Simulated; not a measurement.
C2H5BF2O, SMILES `BCOC(F)F`. Charge 0, multiplicity 1.

```xyz
11

B    -0.9302   -0.4943   -1.2623
C    -0.6446    0.6532   -0.2587
O     0.7001    0.8445    0.1849
C     1.1709   -0.1508    0.9615
F     0.5890   -0.1250    2.1942
F     2.4799    0.0553    1.1356
H    -2.0538   -0.6142   -1.6518
H    -0.0767   -1.2223   -1.6728
H    -0.9107    1.5852   -0.7776
H    -1.3315    0.6225    0.5996
H     1.0075   -1.1543    0.5473
```

(1) What are the harmonic wavenumbers in cm⁻¹ at PBE0-D4/def2-TZVP (finite differences of forces, unscaled)? (Estimate.)

(2) Is this a minimum?

(3) Give the ideal-gas thermochemistry at 298.15 K and 1 bar (rigid rotor, harmonic oscillator; point group C1, symmetry number 1).

(4) And at 400, 500, 600, 800 and 1000 K?

Answers

(1) Computed: 64, 125, 214, 277, 381, 484, 503, 593, 658, 823, 961, 1056, 1067, 1081, 1177, 1193, 1236, 1294, 1339, 1382, 1402, 1429, 2596, 2683, 3015, 3049, 3054.

(2) Yes, all 27 modes are real.

(3) Zero-point energy 198.2 kJ/mol; H(298) − E = 218.2 kJ/mol; entropy 339.2 J/(mol·K), of which translation 165.5, rotation 111.7, vibration 62.1; G(298) − E = 117.1 kJ/mol. Modes under 100 cm⁻¹ are hindered rotations or soft bends, so the harmonic entropy is rough.

(4) 
```json
{"T (K)": "400", "H − E (kJ/mol)": "229.9", "S (J/mol/K)": "372.8", "G − E (kJ/mol)": "80.8"}
{"T (K)": "500", "H − E (kJ/mol)": "243.6", "S (J/mol/K)": "403.1", "G − E (kJ/mol)": "42.0"}
{"T (K)": "600", "H − E (kJ/mol)": "259.0", "S (J/mol/K)": "431.2", "G − E (kJ/mol)": "0.3"}
{"T (K)": "800", "H − E (kJ/mol)": "293.9", "S (J/mol/K)": "481.3", "G − E (kJ/mol)": "-91.1"}
{"T (K)": "1000", "H − E (kJ/mol)": "332.9", "S (J/mol/K)": "524.7", "G − E (kJ/mol)": "-191.8"}
```

Wall-clock times of runs on this molecule (11 atoms): PBE0-D4/def2-TZVP relaxation, 26 s; PBE0-D4/def2-TZVP vibrational analysis, 2.1 min. They ran on 4 threads of Arm Neoverse V2. The hosts were shared with other jobs. The program was a development build.
